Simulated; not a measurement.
`C[SiH2][GaH][Cl]` + `C[N](C)[Hf]([OH])([Cl])[N](C)C` → `C[O][Hf]([Cl])([N](C)C)[N](C)C` + `[SiH3][GaH][Cl]`  (substitution at a C–Si bond)

Calculated with an electronic-structure code (gas phase, PBE0-D4/def2-TZVP geometries, no zero-point term in ΔE). CCSD(T)/CBS adds triple-zeta CCSD(T) − MP2 to the extrapolated MP2 energy (def2 sets, frozen cores). Functionals use def2-TZVPP. HSE06 is defined as in plane-wave codes. def2 core potentials past Kr. For Ga, Hf outer-core shells are correlated without core-valence functions, which leaves a few kJ/mol of doubt a bond. Scalar relativity is left out up to krypton. Each species was taken in one conformer, which may not be the lowest.

```
             level  ΔE (kJ/mol)
            PBE-D4         83.0
        r2SCANh-D4         86.2
          HSE06-D4         84.5
             BHLYP         77.9
  CCSD(T)/def2-SVP         59.3
CCSD(T)/def2-TZVPP         80.4
     HF/def2-QZVPP         70.3
    MP2/def2-QZVPP         91.5
```

What does CCSD(T)/CBS give? (An estimate is asked.)

Computed: +87.1 kJ/mol. The listed levels differ from it by -4.1, -0.9, -2.6, -9.2, -27.8, -6.7, -16.8, 4.4 kJ/mol.

Largest T1 diagnostic among the species: 0.014.

At CCSD(T), def2-SVP lies −27.8 kJ/mol from the extrapolated value and def2-TZVPP −6.7 kJ/mol. In def2-TZVPP, CCSD(T) changes the Hartree–Fock value by +9.8 kJ/mol (the triples alone add +0.2 kJ/mol) and MP2 changes it by +17.2 kJ/mol.

CCSD(T)/CBS has its own doubt, a few kJ/mol and more with outer-core shells, so smaller differences from it don't rank the levels.

Wall times of runs on species here (7 to 25 atoms): PBE-D4/def2-TZVPP single point (4 runs), 2 to 9.5 s each on 2 to 4 threads, plus one NVIDIA H100 GPU for 2 of the runs; PBE0-D4/def2-TZVP vibrational analysis (2 runs), 71 s to 4.2 min each on 2 threads. They ran on AMD EPYC 7R13 or Intel Xeon Platinum 8375C (where recorded). Some hosts and some GPUs were shared, and the program was a development build.
